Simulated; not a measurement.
Ionisation ladder of fluorine, from F I to F IX. Each ion is in the ground configuration listed by NIST, and IE = E(next ion) - E(this ion), with E = 0 for the bare nucleus. All-electron calculation, scalar-relativistic Kohn-Sham, r2SCAN, spin-polarised, spherical densities, finite nucleus; open shells are filled with parallel spins first; meta-GGA in the generalised Kohn-Sham scheme; Fermi nuclear charge, rms radius 2.8976 fm. Program: a radial shooting solver on a logarithmic mesh with Libxc functionals.

\begin{tabular}{lrrrrrrr}
species & configuration & IE, Delta-SCF (eV) & -e(HOMO) (eV) & HOMO & IE, NIST (eV) & kind & error (eV) \\ \hline
F I & [He] 2s2 2p5 & 17.751 & 10.357 & 2p down & 17.423 & exp. & +0.328 \\
F II & [He] 2s2 2p4 & 34.052 & 25.582 & 2p down & 34.971 & exp. & -0.919 \\
F III & [He] 2s2 2p3 & 64.192 & 52.809 & 2p up & 62.708 & semi-emp. & +1.484 \\
F IV & [He] 2s2 2p2 & 88.331 & 75.947 & 2p up & 87.18 & semi-emp. & +1.156 \\
F V & [He] 2s2 2p1 & 113.94 & 100.97 & 2p up & 114.25 & semi-emp. & -0.3 \\
F VI & [He] 2s2 & 154.84 & 144.75 & 2s & 157.16 & exp. & -2.3 \\
F VII & [He] 2s1 & 184.95 & 174.55 & 2s up & 185.19 & exp. & -0.2 \\
F VIII & [He] & 954.30 & 906.63 & 1s & 953.90 & theory & +0.4 \\
F IX & 1s1 & 1103.3 & 1052.6 & 1s up & 1103.1 & theory & +0.2 \\
\end{tabular}

Reference values: NIST Atomic Spectra Database (exp. = measured, semi-emp. = semi-empirical, theory = theoretical value adopted there). Errors are taken from the NIST values before rounding. The ionisation energy per charge of the ion left behind rises most, in proportion, at F VIII ([He]), from 26.421 to 119.29 eV. Against the entries that are not theoretical the mean signed error is +0.2 % and the largest -2.6 %. Open shells are spherical and high-spin; term and fine-structure splittings are not resolved.

Run times: 9 timed runs behind this took 0.02 to 0.09 s of wall time each (median 0.07 s), on one thread (processor not recorded).
